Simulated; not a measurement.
Born–Oppenheimer molecular dynamics of CH2BNO (6 atoms, charge 0, multiplicity 1). It starts from a relaxed structure.

These are results of an electronic-structure code, RKS B3LYP-D4/def2-SVP, not measurements.

```json
{
  "ensemble": "NVE (velocity Verlet)",
  "time step": "4 fs",
  "steps asked": "40",
  "starting velocities drawn for": "1000 K",
  "seed": "40964"
}
```

First frame:

```xyz
6
Properties=species:S:1:pos:R:3
B -0.581 0.791 -0.172
O 0.326 0.111 0.618
C 0.840 -1.041 0.327
N 1.334 -2.071 0.123
H -0.938 0.300 -1.209
H -0.939 1.846 0.267
```

**Question.** What does the run give?

**Answer.** All steps were run.

- steps done: 40
- time covered: 160 fs
- mean temperature over the second half: 71169 K
- spread of the potential energy over the second half: 117.9 meV per atom
- mean potential energy of the second half above the start: 2018.4 meV per atom

The conserved energy changed by up to 8300 meV per atom, so the integration failed: the time step of 4 fs is too long for the fastest motions that this run met, and the later frames carry no physical meaning.

**Question.** What happens to the structure?

**Answer.** Parted: B1–H5 1.20 → 38.56 Å, B1–H6 1.20 → 115.68 Å. It ends as CBNO + H + H. Pairs count as bonded within 1.25 times the sum of covalent radii (0.12 Å more for H–H). This is one draw of velocities; another would differ in detail.

**Question.** How do temperature and energy run in time?

**Answer.** 
```
time (fs)  T (K)  potential energy less start (eV)  conserved less start (meV/atom)
        0   1000                             0.000                             0.00
        4    560                             0.703                            79.32
        8    337                             1.056                           118.85
       12    962                             0.330                            51.68
       16  14613                             3.224                          1710.32
       20  69605                             7.868                          7223.27
       24  72938                            11.089                          8047.28
       28  72160                            11.147                          7989.94
       32  71049                            11.745                          7993.94
       36  70160                            12.230                          7998.05
       40  69952                            12.320                          7995.19
       44  70204                            12.178                          7993.22
       48  70736                            11.920                          7996.08
       52  71165                            11.611                          7981.53
       56  70027                            12.257                          7991.06
       60  70044                            12.144                          7973.83
       64  70600                            11.887                          7978.84
       68  70194                            12.156                          7988.71
       72  70030                            12.233                          7987.37
       76  70405                            12.024                          7984.81
       80  71176                            11.663                          7991.16
       84  71527                            11.425                          7981.63
       88  70593                            11.967                          7991.51
       92  70802                            11.785                          7979.32
       96  70955                            11.737                          7984.36
      100  70475                            12.012                          7988.85
      104  70406                            12.141                          8004.49
      108  71060                            11.810                          8005.59
      112  72095                            10.983                          7957.10
      116  71382                            11.566                          7992.64
      120  71408                            11.433                          7972.77
      124  71328                            11.452                          7968.97
      128  70444                            12.167                          8012.04
      132  70269                            12.325                          8023.42
      136  71091                            11.735                          7995.79
      140  72039                            12.000                          8121.63
      144  71737                            13.295                          8311.42
      148  72041                            12.992                          8287.09
      152  71787                            12.940                          8256.69
      156  71691                            13.006                          8259.30
      160  70249                            13.884                          8281.40
```

Run time: 45 s on 1 thread of Arm Neoverse V1, on a shared host, peak memory 0.1 GiB.
